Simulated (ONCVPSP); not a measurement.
# Pseudopotential generation for actinium: ONCV, PBE, fully relativistic.

Ac (Z = 89), optimised norm-conserving Vanderbilt (ONCV), made with ONCVPSP 4.0.1 (PBE, fully relativistic). Core [Xe] 4f14 5d10, reference 6s2 6p6 6d1.5 7s1.5. Waves: 6s+7s: rc 2.85 bohr, ncon 3, nbas 6, qcut 5 1/bohr, 2 projectors; 6p: rc 2.25 bohr, ncon 4, nbas 8, qcut 3.1 1/bohr, 2 projectors, debl 3 Ha; 6d: rc 4.00 bohr, ncon 4, nbas 8, qcut 3.2 1/bohr, 2 projectors, debl 0.9 Ha; f scattering state at 0.12 Ha: rc 3.15 bohr, ncon 3, nbas 7, qcut 3.2 1/bohr, local. Local part: the f channel. Core correction: none.

Open shells are filled in proportion to 2j + 1.

**Question.** Does this generation succeed?

**Answer.** No. ONCVPSP 4.0.1 stopped with "test_data: rc < rc(lloc) for l = 0. Not allowed.": the input breaks a rule of the program: no channel may have a smaller radius than the local channel.

Cost: the ONCVPSP run behind this lasted 0.01 s of wall time on one thread (processor not recorded).
